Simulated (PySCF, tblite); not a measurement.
Isomers of C6H12NP, one GFN2-xTB conformer each. Single-point energies are computed at PBE0/pcSseg-1 (PySCF, gas phase, no added dispersion term), electronic only.

Question: Rank them by PBE0/pcSseg-1 energy, lowest first (kJ/mol).
A. `[CH3:1][NH:2][P:3]1[CH:4]=[C:5]([CH3:6])[CH2:7][CH2:8]1` with C1–N2–P3–C4 24°
B. `[CH2:1]=[CH:2][P@@:3]1(=[NH:4])[CH2:5][CH2:6][C@H:7]1[CH3:8]` with C1–C2–P3–N4 7°, C2–P3–C5–C6 88°, P3–C5–C6–C7 18°, C5–C6–C7–C8 -144°, C2–P3–C7–C6 -87°
C. `C1[C@H]2CC[P@@]1(CC2)=N`
D. `[CH3:1][C:2]1=[CH:3][CH2:4][P@:5]([CH3:6])(=[NH:7])[CH2:8]1` with C2–C3–C4–P5 -20°, C3–C4–P5–C6 -79°, C4–P5–C8–C2 -27°, C1–C2–C8–P5 -159°
E. `[CH3:1][CH:2]([CH3:3])[P:4]([CH3:5])[CH2:6][C:7]#[N:8]` with C1–C2–P4–C5 -71°, C2–P4–C6–C7 164°
F. `[CH3:1][CH2:2][P@:3]1(=[NH:4])[CH:5]=[CH:6][CH2:7][CH2:8]1` with C1–C2–P3–N4 -44°, C2–P3–C5–C6 -105°, C5–C6–C7–C8 -13°, C6–C7–C8–P3 14°, C2–P3–C8–C7 94°
G. `[CH3:1][CH2:2][CH2:3][PH:4][CH2:5][CH2:6][C:7]#[N:8]` with C1–C2–C3–P4 58°, C2–C3–P4–C5 75°, C3–P4–C5–C6 163°, P4–C5–C6–C7 179°
H. `[CH3:1][C:2]([CH3:3])([CH3:4])[PH:5][CH2:6][C:7]#[N:8]` with C2–P5–C6–C7 -53°
I. `[CH3:1][CH2:2][CH2:3][P:4]([CH3:5])[CH2:6][C:7]#[N:8]` with C1–C2–C3–P4 60°, C2–C3–P4–C5 73°, C3–P4–C6–C7 -52°

Answer: C (0.0), A (8.7), I (9.7), E (14.3), D (31.4), H (34.8), G (38.5), F (63.1), B (129.4).

As drawn, the highest has a four-membered ring and a C=C bond outside aromatic rings, which the lowest lacks. Neighbours about 10 kJ/mol apart or less (N=[P@]12CC[C@H](CC1)C2 and CNP1C=C(C)CC1; CNP1C=C(C)CC1 and CCCP(C)CC#N; CCCP(C)CC#N and CC(C)P(C)CC#N; CC1=CC[P@](C)(=N)C1 and CC(C)(C)PCC#N; others) can change places with a better method, another conformer or zero-point energy. GFN2-xTB itself gives, in the same order: 0.0, 58.7, 138.1, 145.0, 76.4, 144.5, 155.2, 108.7, 174.5. Both levels put the same isomer lowest; measured from each level's own lowest isomer, the values differ by up to 130.7 kJ/mol (CC(C)P(C)CC#N: 145.0 against 14.3).

Question: Which frontier levels, dipoles and rotational constants go with these structures?

Answer: 
| SMILES | HOMO (eV, PBE0/pcSseg-1) | LUMO (eV) | dipole (D) | A, B, C (MHz) |
| --- | --- | --- | --- | --- |
| N=[P@]12CC[C@H](CC1)C2 | -6.15 | 0.92 | 3.51 | 2805, 1774, 1520 |
| CNP1C=C(C)CC1 | -6.18 | 0.12 | 2.01 | 2677, 1292, 1160 |
| CCCP(C)CC#N | -7.06 | 0.22 | 2.77 | 2889, 989.1, 921.9 |
| CC(C)P(C)CC#N | -7.15 | 0.39 | 4.75 | 3327, 990.5, 823.1 |
| CC1=CC[P@](C)(=N)C1 | -6.13 | 0.29 | 3.45 | 3178, 1219, 1158 |
| CC(C)(C)PCC#N | -7.31 | 0.13 | 2.79 | 2495, 1252, 1066 |
| CCCPCCC#N | -7.22 | 0.17 | 3.84 | 3635, 657.0, 613.7 |
| CC[P@]1(=N)C=CCC1 | -6.11 | -0.16 | 3.40 | 2773, 1315, 1240 |
| C=C[P@@]1(=N)CC[C@H]1C | -6.23 | -0.49 | 2.86 | 2311, 1451, 1259 |

Question: What happens when harmonic zero-point energies from GFN2-xTB frequencies are added?

Answer: 
| SMILES | ZPE (kJ/mol) | electronic (kJ/mol) | with ZPE (kJ/mol) |
| --- | --- | --- | --- |
| N=[P@]12CC[C@H](CC1)C2 | 447.4 | 0.0 | 2.0 |
| CNP1C=C(C)CC1 | 441.8 | 8.7 | 5.1 |
| CCCP(C)CC#N | 435.7 | 9.7 | 0.0 |
| CC(C)P(C)CC#N | 434.6 | 14.3 | 3.4 |
| CC1=CC[P@](C)(=N)C1 | 432.3 | 31.4 | 18.4 |
| CC(C)(C)PCC#N | 433.5 | 34.8 | 22.9 |
| CCCPCCC#N | 434.9 | 38.5 | 28.0 |
| CC[P@]1(=N)C=CCC1 | 436.3 | 63.1 | 54.0 |
| C=C[P@@]1(=N)CC[C@H]1C | 435.2 | 129.4 | 119.1 |

The zero-point energies span 15.1 kJ/mol. CCCP(C)CC#N becomes the lowest.

Wall time of the runs with 20 atoms in the input, where recorded: PBE0/pcSseg-1 NMR shielding in PySCF (9 runs), 30 s to 1.8 min each. They ran on one thread of various Arm Neoverse processors (where recorded). The times give a sense of scale. Some hosts were shared with other jobs, which can slow a run.
